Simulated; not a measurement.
`[SiH3][GeH2][B](Cl)Cl` + `O[CH2][AlH][Cl]` → `[SiH3]O[CH2][AlH][Cl]` + `Cl[B](Cl)[GeH3]`  (cleavage of the Si–Ge bond)

Gas-phase electronic energies from the program, PBE0-D4/def2-TZVP geometries. CCSD(T)/CBS is the MP2 limit (def2-TZVPP, def2-QZVPP) plus CCSD(T) − MP2 in def2-TZVPP, frozen cores. Functionals use def2-TZVPP. B3LYP here is the variant with VWN-RPA as its local correlation; programs differ in this. For Ge outer-core shells are correlated without core-valence functions, which leaves a few kJ/mol of doubt a bond. Scalar relativity is left out up to krypton. Each species was taken in one conformer, which may not be the lowest.

```
             level  ΔE (kcal/mol)  difference from CCSD(T)/CBS
         r2SCAN-D4          -16.9                          0.2
           PBE0-D4          -14.3                          2.8
          B3LYP-D4          -16.6                          0.5
           ωB97X-V          -17.5                         -0.4
           ωB97M-V          -17.8                         -0.7
               PBE          -12.8                          4.3
            r2SCAN          -16.8                          0.3
              PBE0          -14.1                          3.0
             B3LYP          -16.1                          1.0
     HF/def2-TZVPP          -20.1                         -3.0
SCS-MP2/def2-TZVPP          -19.3                         -2.2
    MP2/def2-QZVPP          -18.2                         -1.1
SCS-MP2/def2-QZVPP          -19.2                         -2.1
      HF/CBS(def2)          -20.7                         -3.6
     MP2/CBS(def2)          -17.8                         -0.7
    CCSD/CBS(def2)          -17.2                         -0.1
       CCSD(T)/CBS          -17.1                            0
```

Largest T1 diagnostic among the species: 0.013.

In def2-TZVPP, CCSD(T) changes the Hartree–Fock value by +2.5 kcal/mol (the triples alone add +0.2 kcal/mol) and MP2 changes it by +1.8 kcal/mol. From PBE to PBE0 (25 % exact exchange), in def2-TZVPP and without D4, ΔE moves by −1.3 kcal/mol.

CCSD(T)/CBS has its own doubt, a few kJ/mol and more with outer-core shells, so smaller differences from it don't rank the levels.

Wall times of runs on species here (7 to 11 atoms): PBE0-D4/def2-TZVPP single point (4 runs), 1.6 to 3.3 s each on 2 to 4 threads, plus one NVIDIA H100 GPU for one of the runs; B97M-V/def2-TZVPP single point (2 runs), 7 s each on 2 threads; MP2/def2-QZVPP single point (4 runs), 3.6 to 20 s each on 2 to 4 threads, plus one NVIDIA H100 GPU for one of the runs; PBE0-D4/def2-TZVP vibrational analysis (2 runs), 93 to 94 s each on 2 threads. They ran on various AMD EPYC, Arm Neoverse and Intel Xeon processors (where recorded). Some hosts and some GPUs were shared, and the program was a development build.
